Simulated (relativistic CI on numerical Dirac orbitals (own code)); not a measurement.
# Calculated levels, Lr⁶²⁺

Method of calculation: Dirac-Coulomb-Breit CI, KLI orbitals optimised for each configuration, a model potential for QED, unscaled Slater integrals (own radial code, finite nucleus).

Configurations in the expansion (outside the closed core [Ar] 3d10): 4s²4p⁶4d⁵, 4s²4p⁶4d⁴4f, 4s²4p⁵4d⁶, 4s²4p⁵4d⁵4f, 4s4p⁶4d⁶, 4s4p⁶4d⁵4f, 4s²4p⁶4d³4f5s, 4s²4p⁶4d⁴5s, 4s²4p⁶4d⁴5p, 4s²4p⁶4d⁴5d, 4s²4p⁵4d⁵5s, 4s²4p⁶4d⁴5f, 4p⁶4d⁶4f, 4s²4p⁶4d³5s5p, 4s²4p⁶4d⁴5g, 4s4p⁶4d⁴4f5s, 4s²4p⁶4d⁴6s, 4p⁶4d⁷, 4p⁵4d⁸, 4p⁵4d⁷4f, 4s²4p⁶4d³5s², 4s²4p⁶4d²4f5s², 4s²4p⁵4d³4f5s², 4s4p⁶4d³4f5s². Double excitations out of closed p, d and f shells are left out; levels of such configurations are missing from the list, as are those of other unlisted configurations, and high levels can miss mixing partners. These lack a partner that the ground configuration has and come out too high: 4s²4p⁵4d⁵5s.

The lowest level is 4s²4p⁶4d⁵ ²D5/2, with 28 % of that term; Hund's rules for 4s²4p⁶4d⁵ give ⁶S with J = 5/2, of which the calculation keeps J, while another term leads.

| No. | Configuration | Term | J | E (cm⁻¹) | % | Next component (%) | Lifetime (s) | jj configuration (%) |
| --- | --- | --- | --- | --- | --- | --- | --- | --- |
| 1 | 4s²4p⁶4d⁵ | ²D | 5/2 | 0 | 28 | 22 ⁴P |  | 4d5/2 (99) |
| 2 | 4s²4p⁶4d⁵ | ⁶S | 5/2 | 752375 | 29 | 24 ⁴P | 8.17e-08 | 4d3/2^3 4d5/2^2 (98) |
| 3 | 4s²4p⁶4d⁵ | ⁴G | 7/2 | 810860 | 29 | 26 ²F | 1.88e-07 | 4d3/2^3 4d5/2^2 (99) |
| 4 | 4s²4p⁶4d⁵ | ²H | 11/2 | 818626 | 47 | 27 ⁴G |  | 4d3/2^3 4d5/2^2 (99) |
| 5 | 4s²4p⁶4d⁵ | ⁴D | 3/2 | 823364 | 37 | 25 ⁴P | 9.21e-08 | 4d3/2^3 4d5/2^2 (99) |
| 6 | 4s²4p⁶4d⁵ | ²G | 9/2 | 848776 | 37 | 22 ⁴F | 1.16e-04 | 4d3/2^3 4d5/2^2 (99) |
| 7 | 4s²4p⁶4d⁵ | ²D | 5/2 | 873250 | 41 | 22 ²F | 7.11e-06 | 4d3/2^3 4d5/2^2 (99) |
| 8 | 4s²4p⁶4d⁵ | ²F | 7/2 | 891701 | 40 | 38 ²G | 4.44e-06 | 4d3/2^3 4d5/2^2 (99) |
| 9 | 4s²4p⁶4d⁵ | ²S | 1/2 | 900535 | 37 | 31 ⁴P | 2.84e-05 | 4d3/2^3 4d5/2^2 (98) |
| 10 | 4s²4p⁶4d⁵ | ²D | 3/2 | 1002475 | 67 | 16 ⁴F | 1.37e-06 | 4d3/2^3 4d5/2^2 (98) |
| 11 | 4s²4p⁶4d⁵ | ⁶S | 5/2 | 1557431 | 40 | 25 ⁴G | 4.48e-08 | 4d3/2^2 4d5/2^3 (98) |
| 12 | 4s²4p⁶4d⁵ | ⁴D | 7/2 | 1605503 | 52 | 43 ⁴G | 7.59e-08 | 4d3/2^2 4d5/2^3 (99) |
| 13 | 4s²4p⁶4d⁵ | ⁴G | 11/2 | 1607821 | 51 | 48 ²I | 1.14e-07 | 4d3/2^2 4d5/2^3 (99) |
| 14 | 4s²4p⁶4d⁵ | ⁴G | 9/2 | 1618476 | 65 | 34 ²G | 1.13e-07 | 4d3/2^2 4d5/2^3 (99) |
| 15 | 4s²4p⁶4d⁵ | ²I | 13/2 | 1636537 | 99 | 1 4s²4p⁵4d⁵4f ²I | 5.86e-07 | 4d3/2^2 4d5/2^3 (99) |
| 16 | 4s²4p⁶4d⁵ | ⁴D | 1/2 | 1645999 | 79 | 19 ²S | 6.03e-08 | 4d3/2^2 4d5/2^3 (99) |
| 17 | 4s²4p⁶4d⁵ | ²F | 5/2 | 1659162 | 42 | 33 ⁴D | 8.36e-08 | 4d3/2^2 4d5/2^3 (99) |
| 18 | 4s²4p⁶4d⁵ | ⁴P | 3/2 | 1660400 | 54 | 36 ⁴F | 4.84e-08 | 4d3/2^2 4d5/2^3 (99) |
| 19 | 4s²4p⁶4d⁵ | ²H | 9/2 | 1691942 | 52 | 47 ⁴F | 7.77e-08 | 4d3/2^2 4d5/2^3 (99) |
| 20 | 4s²4p⁶4d⁵ | ²G | 7/2 | 1700806 | 61 | 36 ²F | 2.38e-07 | 4d3/2^2 4d5/2^3 (99) |
| 21 | 4s²4p⁶4d⁵ | ²D | 3/2 | 1710908 | 81 | 18 ⁴D | 1.84e-07 | 4d3/2^2 4d5/2^3 (98) |
| 22 | 4s²4p⁶4d⁵ | ⁴F | 5/2 | 1715057 | 66 | 26 ²D | 6.96e-08 | 4d3/2^2 4d5/2^3 (99) |
| 23 | 4s²4p⁶4d⁵ | ⁴P | 1/2 | 1751089 | 51 | 45 ²P | 1.03e-07 | 4d3/2^2 4d5/2^3 (97) |
| 24 | 4s²4p⁶4d⁵ | ²G | 7/2 | 1752537 | 49 | 31 ²F | 1.48e-07 | 4d3/2^2 4d5/2^3 (99) |
| 25 | 4s²4p⁶4d⁵ | ²G | 9/2 | 1795582 | 81 | 10 ²H | 2.78e-07 | 4d3/2^2 4d5/2^3 (99) |
| 26 | 4s²4p⁶4d⁵ | ²P | 3/2 | 1872940 | 74 | 23 ²D | 2.68e-07 | 4d3/2^2 4d5/2^3 (99) |
| 27 | 4s²4p⁶4d⁵ | ²D | 5/2 | 1902606 | 83 | 9 ²F | 1.74e-07 | 4d3/2^2 4d5/2^3 (99) |
| 28 | 4s²4p⁶4d⁵ | ⁴P | 5/2 | 2428842 | 32 | 24 ²F | 3.19e-08 | 4d3/2 4d5/2^4 (99) |
| 29 | 4s²4p⁶4d⁵ | ²F | 7/2 | 2480300 | 28 | 25 ⁴F | 4.57e-08 | 4d3/2 4d5/2^4 (99) |
| 30 | 4s²4p⁶4d⁵ | ²H | 11/2 | 2488784 | 52 | 26 ²I | 6.05e-08 | 4d3/2 4d5/2^4 (99) |

Energies count from the lowest computed level; lifetimes are radiative, by E1, M1, E2, M2, E3 decay to levels of this space only; some are left blank where a channel outside the calculation adds to the decay or the decay crosses a small, uncertain gap. Filled j subshells are mostly left out of the jj labels.

The mean weight of the leading LS term, summed over parents, in these 30 levels is 53 %, and that of the leading jj configuration (from the same eigenvectors) 99 %, so jj coupling describes them better and the LS labels are nominal.

At this charge energies of transitions that change n are usually good to better than 1 %, and those within a shell (Δn = 0) to a few per cent.

LS names give the leading component of a level, which can be under half, so a name can repeat, a term be missing and a line seem to break the LS rules.

The run behind this took 13 s (wall time) on one thread of Arm Neoverse V2. The host was shared with other jobs, which can slow a run.
